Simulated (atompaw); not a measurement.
## How hard is this N PAW (atompaw) potential?

```
Element                 : nitrogen (N)
Generator               : atompaw 4.2.0.5
Type                    : PAW
Functional              : PBE
Relativity              : scalar-relativistic
Frozen core             : [He]
Valence charge          : 5
Reference configuration : 2s2 2p2 (charge +1)
Partial waves           : 2s (bound): rc 2.20 bohr; 2s channel at -0.65 Ry: rc 0.95 bohr; 2p (bound): rc 2.20 bohr; 2p channel at -1 Ry: rc 2.20 bohr
Local potential         : troulliermartins scheme with l = 2 at 0 Ry, radius 1.80 bohr
Core correction         : smooth core density matched at 1.70 bohr
Augmentation charge     : besselshape compensation charge, radius 1.80 bohr; PAW radius 2.20 bohr; waves and projectors: custom rrkj gramschmidtortho
```

The pseudo-atom Hamiltonian at the reference potential is diagonalised in spherical Bessel functions j_l(qr) that vanish at 20 bohr, with q² up to the cutoff. All-electron valence levels (Ry): 2s -2.3859, 2p -1.5206.

**Question.** How do the lowest levels (Ry) of each channel move with the cutoff, and are there ghosts?

**Answer.**

```csv
cutoff (Ry),s #1,p #1,d #1,f #1,f #2,Σ f·Δε (mRy)
8,-2.3805,-1.4766,-0.1397,-0.0425,0.0672,98.8
10,-2.3851,-1.5037,-0.1400,-0.0425,0.0672,35.4
12,-2.3858,-1.5153,-0.1401,-0.0425,0.0672,10.9
15,-2.3858,-1.5200,-0.1403,-0.0425,0.0672,1.4
18,-2.3859,-1.5204,-0.1404,-0.0425,0.0672,0.6
21,-2.3859,-1.5204,-0.1404,-0.0425,0.0672,0.5
25,-2.3859,-1.5205,-0.1404,-0.0425,0.0672,0.2
400,-2.3859,-1.5206,-0.1405,-0.0425,0.0672,0.0
```

Result: no extra level below or beside the all-electron valence levels (s, p, d, f tested); 10 mRy is reached at 15 Ry and 1 mRy at 18 Ry.

The atompaw run behind this took 0.41 s on one thread (processor not recorded).
